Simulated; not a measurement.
## Ligand exchange: InH2F + C4H11N → InH2(NH2) + C4H9F

Species: InH2F `[F][InH2]`, singlet; C4H11N (isobutylamine) `CC(C)CN`, singlet; InH2(NH2), singlet; C4H9F `CC(C)CF`, singlet. The partners trade F for NH2: In–F and C–NH2 bonds give way to In–NH2 and C–F.

Shapes, held fixed at every level: PBE0-D4/def2-TZVP. Flexible molecules stand in one conformer, not always the lowest. Programs: an electronic-structure code. The zero-point and thermal change to 298 K, harmonic and unscaled (PBE0-D4/def2-TZVP), is -3.1 kJ/mol.

```
              level                    kind  ΔH(298 K) (kJ/mol)  less CCSD(T)/def2-TZVPP
        HF/def2-SVP            Hartree–Fock               +55.6                     +3.7
  PBE-D4/def2-TZVPP                     GGA               +58.1                     +6.2
B3LYP-D4/def2-TZVPP           global hybrid               +56.5                     +4.6
BHLYP-D4/def2-TZVPP           global hybrid               +55.0                     +3.1
 wB97M-V/def2-TZVPP  range-separated hybrid               +54.7                     +2.8
     MP2/def2-TZVPP     perturbation theory               +54.9                     +3.0
   CCSD(T)/def2-SVP   coupled cluster or CI               +58.0                     +6.1
 CCSD(T)/def2-TZVPP   coupled cluster or CI               +51.9                      0.0
```

The highest level, CCSD(T)/def2-TZVPP, gives ΔH(298 K) = +51.9 kJ/mol; the levels span +51.9 to +58.1. The column of differences is taken from that level and isn't an error. No measured value is set beside it here. For atoms past krypton def2 sets carry core potentials with scalar relativity. Outer-core shells of In are correlated, in sets that cover them unevenly.

Time and hardware: 28 timed runs behind this (inputs of 4 to 16 atoms) needed 0.7 s to 16 min of wall time each (median 5 s), on 2 to 4 threads of Arm Neoverse V1 (where recorded). Of these: BHLYP-D4/def2-TZVPP single point (4 runs), 0.85 to 3.7 s each; B3LYP-D4/def2-TZVPP single point (4 runs), 1 to 6.5 s each; wB97M-V/def2-TZVPP single point (4 runs), 2.9 to 14 s each; CCSD(T)/def2-TZVPP single point (4 runs), 5.5 s to 16 min each. This isn't a like-for-like benchmark. Some hosts were shared with other jobs. The program was a development build.
